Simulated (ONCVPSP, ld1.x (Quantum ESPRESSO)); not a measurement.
# Pseudopotentials across the periodic table

Generated with ld1.x 7.5 (TM, RRKJ, ultrasoft, PAW), atompaw 4.2 or ONCVPSP 4.0.1. The cutoff is in Ry: for ld1.x and atompaw files where the sum of valence levels is converged to 10 mRy in a Bessel basis, for ONCV files where the hardest occupied wave has 1 mHa per electron of residual kinetic energy. The error is the largest all-electron minus pseudo excitation energy over each file’s own four to seven test configurations (ionisations up to +4, promotions, holes and added fractions of an electron), all of which were solved. The labels leave out finer settings (local radius, basis sizes, second energies), which also bear on the numbers. Spin-polarised tests are not counted. The rows are a selection from randomly drawn settings: files with unsolved tests, undetermined cutoffs or missed reference levels are left out.

A true bound ghost makes a file unfit for plane-wave use even where its test errors are small: the radial tests pick states by their node count and pass the ghost by.

```csv
element,potential,cutoff (Ry),largest error (meV),bound ghosts
Ne,"PAW, PBE, non-relativistic, rc 0.50/1.10 (sp), local smoothed, core correction yes, reference 2s2 2p6",160,-270,none
Al,"TM, PBEsol, scalar-relativistic, rc 1.80/2.70/2.95 (spd), local s, core correction no, reference 3s1 3p2",8,+5.1,none
Cd,"ONCV, PBE, scalar-relativistic, rc 2.35/1.45/1.55 (spd), local smoothed, core correction yes, reference 4p6 4d10 5s2, qcut 2.7/8.8/10.9, projectors 2/2/2",73,-138,s
Sn,"ONCV, PBEsol, scalar-relativistic, rc 1.90/2.15 (sp), local smoothed, core correction yes, reference 5s2 5p1, qcut 3/3.5, projectors 3/2",23,-275,s
Lu,"ONCV, PBEsol, scalar-relativistic, rc 1.65/2.10/2.55/0.65 (spdf), local smoothed, core correction no, reference 4f14 5s2 5p6 5d1 6s0.5, qcut 6.3/5.1/4.8/21.2, projectors 2/3/2/2",587,+3.6,"s, p, d"
Ra,"ONCV, LDA (Perdew-Wang 92), scalar-relativistic, rc 2.80/2.75/2.85 (spd), local smoothed, core correction yes, reference 6s2 6p6 7s1 7p1, qcut 3.2/6.4/3.9, projectors 2/2/2",20,-5.1,none
Pa,"ONCV, PBE, scalar-relativistic, rc 2.10/1.90/4.00/1.70 (spdf), local smoothed, core correction yes, reference 5f2 6s2 6p6 6d1 7s1.5, qcut 4.5/3.5/4.6/9.6, projectors 2/2/2/3",85,-8.1,none
```

**Question.** Fill in the row for Dy: ONCV, PBEsol, scalar-relativistic, rc 1.85/3.00/1.85 (spd), local d, core correction yes, reference 5s2 5p6 5d1 6s1 6p1, qcut 4.9/3.9/4.5, projectors 2/2/0.

**Answer.** cutoff 21 Ry, largest error -24 meV, bound ghosts: none.

**Question.** Fill in the row for Ra: ONCV, PBE, scalar-relativistic, rc 2.80/4.00/3.75 (spd), local smoothed, core correction yes, reference 6s2 6p6 7s1.75 7p0.25, qcut 5/3.6/2.8, projectors 2/2/3.

**Answer.** cutoff 15 Ry, largest error -86 meV, bound ghosts: none.

Timing: 9 timed runs behind this took 1.8 to 11 s of wall time each (median 8.4 s), on one thread (processor not recorded).
